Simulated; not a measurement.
Born–Oppenheimer molecular dynamics of CH₅AlCl₂O (10 atoms, charge 0, multiplicity 1). It starts at the highest image of a converged band. Of that band: A vibrational analysis at the climbing image gives 2 clearly imaginary modes (1174i, 54i cm⁻¹): a point of higher order, so a lower path passes nearby.

Theory: RKS PBE0-D4/def2-SVP.

```
ensemble                      : NVE (velocity Verlet)
time step                     : 0.5 fs
steps asked                   : 200
starting velocities drawn for : 100 K
seed                          : 9574
```

First frame:

```xyz
10
Properties=species:S:1:pos:R:3
Al -1.453 0.220 -0.326
H -1.586 -1.085 0.838
Cl -2.087 -0.353 -2.244
Cl -2.129 2.057 0.434
H -0.549 -0.946 0.752
O 0.232 -0.226 0.118
C 1.615 0.028 0.108
H 1.804 1.039 -0.282
H 2.016 -0.031 1.131
H 2.136 -0.705 -0.527
```

Problem. How far do the bonds stretch over the last three quarters of this one trajectory? (Pairs bonded in most of those frames.)

Solution. 
| bond | mean (Å) | spread (Å) | shortest | longest |
| --- | --- | --- | --- | --- |
| Al1–H2 | 1.579 | 0.029 | 1.53 | 1.63 |
| Al1–Cl3 | 2.120 | 0.037 | 2.06 | 2.17 |
| Al1–Cl4 | 2.119 | 0.035 | 2.06 | 2.17 |
| H5–O6 | 0.968 | 0.022 | 0.93 | 1.00 |
| O6–C7 | 1.439 | 0.038 | 1.37 | 1.50 |
| C7–H8 | 1.098 | 0.008 | 1.08 | 1.11 |
| C7–H9 | 1.102 | 0.013 | 1.08 | 1.12 |
| C7–H10 | 1.103 | 0.014 | 1.08 | 1.13 |

Mean temperature of the second half: 390 K. The conserved energy stayed within 0.074 meV per atom of its start (net change -0.02 meV per atom), so the integration is sound. The kinetic energy rose, since the run started high on the potential surface and went downhill. A run of 0.1 ps of so small a system gives no equilibrium averages. The orbitals stay closed-shell, which can raise the energy where a bond breaks towards radicals; this wasn't checked here.

Run time: 7.9 min on 2 threads of AMD EPYC 7B13 (Zen 3), on a shared host, peak memory 0.26 GiB.
